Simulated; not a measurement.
Al(SeMe2)Et3 (C₈H₂₁AlSe). The state is a triplet with charge 0. Geometry PBE-D4/def2-SVP, that of the neutral singlet; atoms count from 1.

Cartesian coordinates in Å:
```
Al -0.2949 -0.2101 -0.4828
Se 1.3027 0.5314 1.4893
C 0.8581 -0.8930 2.7597
C 0.1733 1.9422 2.2460
H -0.2376 -1.0351 2.7935
H 1.2623 -0.6428 3.7579
H 1.3396 -1.8125 2.3778
H -0.8767 1.5988 2.2907
H 0.5471 2.2210 3.2485
H 0.2527 2.8058 1.5598
C -2.0124 -0.6351 0.4663
C -3.1653 -0.8878 -0.5253
H -2.3042 0.1907 1.1568
H -1.8852 -1.5327 1.1149
H -4.1313 -1.1285 -0.0276
H -3.3528 -0.0034 -1.1721
H -2.9426 -1.7361 -1.2084
C 0.7636 -1.7807 -1.1368
C 2.2815 -1.6095 -1.3143
H 0.3111 -2.0791 -2.1129
H 0.5551 -2.6470 -0.4658
H 2.7838 -2.5189 -1.7136
H 2.5283 -0.7774 -2.0080
H 2.7918 -1.3678 -0.3542
C -0.2790 1.5160 -1.4996
C 1.0852 2.1029 -1.8955
H -0.8671 2.2680 -0.9224
H -0.8887 1.3481 -2.4190
H 1.0093 3.0603 -2.4579
H 1.7285 2.3097 -1.0105
H 1.6640 1.4029 -2.5346
```

At PBE0-D4/def2-SVP a singlet of charge 0 lies 5.10 eV below the triplet at the same geometry.

**Question.** Estimate the Mulliken populations of the heavy atoms from the PBE0/def2-SVP orbitals of the program.

**Answer.** 
```tsv
atom	charge (e)	spin (α − β)
Al1	0.71	0.03
Se2	-0.03	1.39
C3	-0.19	0.10
C4	-0.19	0.09
C11	-0.41	0.03
C12	-0.11	0.00
C18	-0.40	0.03
C19	-0.08	0.00
C25	-0.40	0.05
C26	-0.08	0.00
```
Mulliken values depend strongly on the basis.

**Question.** Where does the spin sit?

**Answer.** Summed by element: Al 0.03, Se 1.39, C 0.30, H 0.28, of 2 unpaired in all. Largest on single atoms: Se2 1.39, C3 0.10, C4 0.09.

**Question.** And the Mayer bond orders between heavy atoms (over 0.3)?

**Answer.** Al1–Se2 0.32 (2.64 Å); Al1–C11 0.86 (2.01 Å); Al1–C18 0.88 (2.00 Å); Al1–C25 0.86 (2.00 Å); Se2–C3 0.70 (1.96 Å); Se2–C4 0.72 (1.96 Å); C11–C12 1.07 (1.54 Å); C18–C19 1.07 (1.54 Å); C25–C26 1.07 (1.54 Å).
